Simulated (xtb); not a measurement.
C4H5Si, charge +1, singlet, geometry from GFN2-xTB (a state made from the parent by changing its charge); GFN2-xTB in xtb.

Input for xtb:
```
$ xtb mol.xyz --gfn 2 --chrg 1 --etemp 10000 --json

# file mol.xyz
10

C      0.21717987    -0.91449073    -0.59601318
C     -0.92228953    -1.40677613    -0.29209703
C     -1.35098049     0.04650264    -0.27540255
C     -0.59871483     1.03462980     0.25880565
Si     1.21657692     0.45676044     0.37111986
H     -1.56751775    -2.25784208    -0.31477728
H     -2.30619325     0.20480184    -0.76405178
H     -0.96352149     2.05258159     0.23580787
H      2.06567927     1.22453648    -0.52124723
H      1.66830616    -0.17791733     1.59683304
```

Q: Predict the main parts of the log of this xtb run.

A: 
```
   ID    Z sym.   atoms
    1    6 C      1-4
    2   14 Si     5
    3    1 H      6-10

           -------------------------------------------------
          |                Calculation Setup                |
           -------------------------------------------------

           -------------------------------------------------
          |                 G F N 2 - x T B                 |
           -------------------------------------------------

          ...................................................
          :                      SETUP                      :
          :.................................................:
          :  # basis functions                  31          :
          :  # atomic orbitals                  30          :
          :  # shells                           16          :
          :  # electrons                        24          :
          :  max. iterations                   250          :
          :  Hamiltonian                  GFN2-xTB          :
          :  restarted?                      false          :
          :  GBSA solvation                  false          :
          :  PC potential                    false          :
          :  electronic temp.        10000.0000000     K    :
          :  accuracy                    1.0000000          :
          :  -> integral cutoff          0.2500000E+02      :
          :  -> integral neglect         0.1000000E-07      :
          :  -> SCF convergence          0.1000000E-05 Eh   :
          :  -> wf. convergence          0.1000000E-03 e    :
          :  Broyden damping             0.4000000          :
          :  net charge                          1          :
          :  unpaired electrons                  0          :
          ...................................................

 iter      E             dE          RMSdq      gap      omega  full diag
   1    -12.4357893 -0.124358E+02  0.735E+00    3.09       0.0  T
   2    -12.4813412 -0.455519E-01  0.384E+00    3.09       1.0  T
   3    -12.4551634  0.261778E-01  0.291E+00    2.85       1.0  T
   4    -12.4975731 -0.424097E-01  0.864E-01    3.08       1.0  T
   5    -12.4975302  0.429267E-04  0.651E-01    3.02       1.0  T
   6    -12.4962551  0.127506E-02  0.490E-01    3.11       1.0  T
   7    -12.4984153 -0.216015E-02  0.172E-01    3.04       1.0  T
   8    -12.4984424 -0.271416E-04  0.737E-02    3.06       1.0  T
   9    -12.4984743 -0.318557E-04  0.446E-02    3.06       1.0  T
[...]
         :: total energy             -12.275951670477 Eh    ::
[...]
     5  14 Si       3.675     0.530    96.593    18.832
     6   1 H        0.927     0.161     1.320     1.797
     7   1 H        0.925     0.142     1.446     1.880
     8   1 H        0.925     0.127     1.556     1.951
     9   1 H        0.921     0.063     2.163     2.300
    10   1 H        0.921     0.066     2.128     2.282

 Mol. C6AA /au·bohr⁶  :       1354.853673
 Mol. C8AA /au·bohr⁸  :      46439.070941
 Mol. α(0) /au        :         61.929665

Wiberg/Mayer (AO) data.
largest (>0.10) Wiberg bond orders for each atom

 ---------------------------------------------------------------------------
     #   Z sym  total        # sym  WBO       # sym  WBO       # sym  WBO
 ---------------------------------------------------------------------------
     1   6 C    3.025 --     2 C    1.827     5 Si   0.699     3 C    0.338
     2   6 C    3.702 --     1 C    1.827     6 H    0.921     3 C    0.887
     3   6 C    3.700 --     4 C    1.582     7 H    0.897     2 C    0.887
                             1 C    0.338
     4   6 C    3.461 --     3 C    1.582     8 H    0.928     5 Si   0.776
     5  14 Si   3.136 --     9 H    0.817    10 H    0.813     4 C    0.776
                             1 C    0.699
     6   1 H    0.952 --     2 C    0.921
     7   1 H    0.936 --     3 C    0.897
     8   1 H    0.947 --     4 C    0.928
     9   1 H    0.916 --     5 Si   0.817
    10   1 H    0.913 --     5 Si   0.813
 ---------------------------------------------------------------------------

Topologies differ in total number of bonds
Writing topology from bond orders to xtbtopo.mol

molecular dipole:
                 x           y           z       tot (Debye)
 q only:        0.315       0.248       0.237
   full:        0.049       0.222       0.174       0.727
molecular quadrupole (traceless):
                xx          xy          yy          xz          yz          zz
 q only:        5.834       4.259       0.124       3.693       0.769      -5.958
  q+dip:        6.778       6.246       0.582       5.019      -0.144      -7.360
   full:        6.446       5.062       0.403       4.897       0.717      -6.849

           -------------------------------------------------
          | TOTAL ENERGY              -12.275951670477 Eh   |
          | GRADIENT NORM               0.070604449596 Eh/α |
          | HOMO-LUMO GAP               3.059191393998 eV   |
           -------------------------------------------------

normal termination of xtb
```
